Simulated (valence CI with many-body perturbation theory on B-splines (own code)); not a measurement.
## Valence orbitals of Rn XLVII

Computed by configuration interaction combined with many-body perturbation theory (CI+MBPT): four valence electrons over a frozen Dirac-Fock core [Kr], radial functions for each j: 7 s, 7 p, 8 d, 6 f, 4 g, 1 h, with the one-electron correlation potential Σ1, the two-electron term Σ2, the three-electron term Σ3, Breit, model QED; selected CI, second order for the rest, scaled by the run's own slope (own B-spline code, finite nucleus).

No measured spectrum was set against this ion. As an estimate, large intervals hold to a few tenths of a per cent, small ones and those within an open d or f shell to about a per cent. Excitations out of the core, of the other parity, are not computed and may begin above about 163 eV (a cautious bound); beyond it only levels of the ground parity were kept, without lifetimes.

These are the spectroscopic orbitals of the CI (the correlating ones are not listed), shaped by the core and the other valence electrons. h is the expectation value of the core's Dirac-Fock operator, without the valence repulsion; Σ1 is computed up to l = 3 at one energy for each symmetry, that of its lowest orbital but kept below the first core excitation, so for empty shells it is not the orbital's own correlation shift; Breit and QED include the response of the core.

| Orbital | h (hartree) | Σ1 (cm⁻¹) | Breit (cm⁻¹) | QED (cm⁻¹) | ⟨r⟩ (bohr) |
| --- | --- | --- | --- | --- | --- |
| 5s1/2 | -68.338 | -12329 | 9927 | 7556 | 0.5700 |
| 6s1/2 | -44.721 | -4959 | 5256 | 4066 | 0.8692 |
| 7s1/2 | -31.576 | -2599 | 3058 | 2415 | 1.234 |
| 5p1/2 | -65.922 | -12658 | 15261 | 567 | 0.5730 |
| 6p1/2 | -43.408 | -5232 | 8265 | 317 | 0.8776 |
| 7p1/2 | -30.783 | -2782 | 4853 | 192 | 1.248 |
| 5p3/2 | -62.566 | -10685 | 8319 | 1097 | 0.6061 |
| 6p3/2 | -41.61 | -4611 | 4599 | 613 | 0.9170 |
| 7p3/2 | -29.706 | -2498 | 3077 | 372 | 1.294 |
| 4d3/2 | -98.272 | -24570 | 16064 | -1328 | 0.3371 |
| 5d3/2 | -58.845 | -12030 | 7129 | -482 | 0.6012 |
| 6d3/2 | -39.583 | -5520 | 3870 | -252 | 0.9257 |
| 4d5/2 | -96.672 | -23411 | 9931 | -493 | 0.3439 |
| 5d5/2 | -58.129 | -11747 | 4488 | -126 | 0.6095 |
| 6d5/2 | -39.191 | -5363 | 2454 | -60.0 | 0.9357 |
| 4f5/2 | -87.621 | -48798 | 5159 | -1228 | 0.3134 |
| 5f5/2 | -54.235 | -11741 | 2397 | -459 | 0.5928 |
| 4f7/2 | -87.163 | -41902 | 1370 | -893 | 0.3163 |
| 5f7/2 | -54.019 | -11237 | 774 | -311 | 0.5959 |
| 5g7/2 | -51.142 |  | -101 | -221 | 0.5513 |
| 5g9/2 | -51.064 |  | -523 | -159 | 0.5528 |

Among the shells of the start configuration 4d4, Σ1 is largest in size for 4d3/2, where it is 0.11 % of h.

Lowest root of each symmetry, sizes in configuration state functions:

```tsv
J	Parity	Roots	Reference	Variational	Second order	Change by selected CI (cm⁻¹)	Change by second order (cm⁻¹)
0	even	5	38	5924	15431	-5830	-1
1	even	4	76	11539	52419	-4833	-5
2	even	8	121	18049	78263	-6029	-8
3	even	6	120	18318	95675	-6230	-9
4	even	7	120	18513	99412	-5970	-7
5	even	2	86	13247	71022	-5615	-10
6	even	2	66	10623	58171	-5973	-8
0	odd	2	35	9607	30448	-7567	-4
1	odd	5	98	23566	67870	-8364	-4
2	odd	10	140	31999	130470	-6587	-6
3	odd	10	155	31984	148424	-7191	-12
4	odd	10	144	31995	134517	-5493	-12
5	odd	7	116	31993	123166	-5849	-9
6	odd	5	82	27851	70172	-5425	-6
7	odd	3	50	21112	52245	-5959	-6
8	odd	2	26	15179	59193	-5992	-5
```

Timing: the run behind this needed 81 s on one thread of Intel Xeon at 2.3 GHz. The host was shared with other jobs.
